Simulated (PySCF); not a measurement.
B(H)3(AsH3) (AsBH6), SMILES B.[AsH3] (of its parts, which are bonded in the computed structure), neutral, multiplicity 1. Atoms are numbered in the order given.

```xyz
8

B      0.0000     0.0000     1.7077
H      0.0000     1.1778     1.9719
H     -1.0200    -0.5889     1.9719
H      1.0200    -0.5889     1.9719
As     0.0000     0.0000    -0.3410
H     -1.1437     0.6603    -1.0668
H      0.0000    -1.3206    -1.0668
H      1.1437     0.6603    -1.0668
```

Geometry: PBE0-D3(BJ)/def2-TZVP.

Method: PySCF with KT2/pcSseg-2.

GIAO shieldings, no solvent; atoms alike by connectivity are averaged. δ = σ(ref) − σ: ¹¹B against BF3 (σ = 89.2 ppm); ¹H against TMS (σ = 31.47 ppm); ⁷⁵As against AsH3 (σ = 1927.1 ppm), references at their B3LYP-D3(BJ)/def2-TZVP geometries, non-relativistic.

```tsv
nucleus	atoms	count	δ (ppm)
¹¹B	B1	1	-54.1
¹H	H6, H7, H8	3	4.34
¹H	H2, H3, H4	3	1.48
⁷⁵As	As5	1	286.9
```
